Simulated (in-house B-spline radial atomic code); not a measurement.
**RPA and G0W0 on PBE: Fl2+**

Configuration [Rn] 5f14 6d10 7s2, mean-field start PBE. Computed with a B-spline radial code for spherical atoms: all electrons, scalar-relativistic (spin-free one-electron X2C), finite nucleus, each spin shell either full or empty, empty states to l = 9 with an (l + 1/2)⁻⁴ tail; G0W0 by contour deformation at full frequency.

The configuration is carried over from the isoelectronic series.

Without the two-electron picture change, the correlation of inner shells comes somewhat too large for so heavy an element.

Command:
```bash
python run_gw.py task.json out
```
Settings (radii: box in bohr, nucleus in fm):
```
Z                        114
electrons                112
configuration            [Rn] 5f14 6d10 7s2
hamiltonian              x2c
method                   pbe,pbe
lmax                     9
rms_radius               6.10357
spin_polarised           False
box_radius               17.55
intervals                68
ion_configuration        [Rn] 5f14 6d10 7s1
```

Run time, properties included: 40 s on 1 thread of Arm Neoverse N1, on a shared host.

Energies (hartree):

```tsv
term	value
mean-field total	-49364.56098
Hartree-Fock functional on these orbitals	-49345.70866
direct second order	-12.671
second-order exchange	3.0191
SOSEX correction	2.8507
```

(1) What is the RPA correlation energy, and what remains with SOSEX?

Quasi-particle levels (eV):

| level | occupied | mean field | Σx - vxc | Σc | QP weight | G0W0 |
| --- | --- | --- | --- | --- | --- | --- |
| 7s | yes | -30.34 | -3.85 | ? | ? | ? |
| 6d | yes | -32.67 | -6.69 | -0.13 | 0.918 | -39.50 |
| 7p | no | -16.356 | 4.33 | -1.22 | 0.963 | -13.243 |

G0W0 = mean field + (Σx - vxc) + Σc, with Σc (partial-wave tail included) taken at the quasi-particle energy. Only the outer levels were computed. Levels of low weight are left out.

(2) Where does G0W0 put 7s?

(3) What does it cost to remove one electron (to [Rn] 5f14 6d10 7s1) by differences of total energies, each species on its own start (correlation terms add to the Hartree-Fock functional)?

Results:

(1) RPA gives -11.119 hartree (-2.7 eV per electron); RPA + SOSEX gives -8.2685, and the second-order doubles -9.6522 hartree (no singles). SOSEX takes back 26 % of the RPA value.

(2) At -35.96 eV, with Σc = -1.78 eV and a quasi-particle weight of 0.945.

(3) PBE 35.23 eV, Hartree-Fock functional 33.46 eV, + RPA 35.78 eV, + RPA + SOSEX 35.37 eV, + second order 37.29 eV.
